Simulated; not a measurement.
Results of a calculation; reference values are marked as such.
All-electron atom: Sg I in [Rn] 5f14 6d3.5 7s2 7d0.5 (fractional occupations, a model configuration). Code: a radial shooting solver on a logarithmic mesh with Libxc functionals. Model: Dirac Kohn-Sham, revPBE, spin-unpolarised, spherical densities, finite nucleus; open shells are shared between the two j in proportion to 2j + 1; Fermi nuclear charge, rms radius 5.97 fm (estimated from 0.836 A^(1/3) + 0.57 fm).

Radial electron density D(r) = 4 pi r^2 rho(r):

r (bohr)  D(r) (e/bohr)
0.001178          61.90
0.001416          74.63
0.001702          88.99
0.002045          104.7
0.002458          121.4
0.002955          138.3
0.003552          154.1
0.004236          167.2
0.005091          177.1
0.00612           181.9
0.007356          180.8
0.008842          174.6
0.01063           165.3
0.01278           157.2
0.01536           155.2
0.01831           162.3
0.02201           178.9
0.02646           198.7
0.0318            211.3
0.03823           208.4
0.04595           191.8
0.05523           176.1
0.06639           178.5
0.07917           197.9
0.09516           213.2
0.1144            199.1
0.1375            163.5
0.1653            143.4
0.1986            154.2
0.2388            162.9
0.287             136.4
0.3422            93.11
0.4114            65.87
0.4945            62.65
0.5944            61.17
0.7145            50.30
0.8588            36.32
1.032             25.09
1.241             16.73
1.48              10.67
1.779             6.375
2.138             3.909
2.57              2.505
3.089             1.532
3.713            0.7965
4.463            0.3302
5.364            0.1095
6.397           0.03531
7.689           0.01805
9.242           0.02250
11.11           0.03277
13.35           0.04154
16.05           0.04040
19.29           0.02304
23.19          0.009332
27.65          0.002789
33.24         0.0004779

D(r) has 6 maxima, at r = 0.00647, 0.0339, 0.0967, 0.231, 0.531, 14.6 bohr, and minima at 0.0146, 0.0594, 0.168, 0.468, 7.94 bohr, inside which lie 2.18, 10.65, 30.36, 63.85, 105.53 electrons.

The run behind this took 0.5 s of wall time on one thread (processor not recorded).
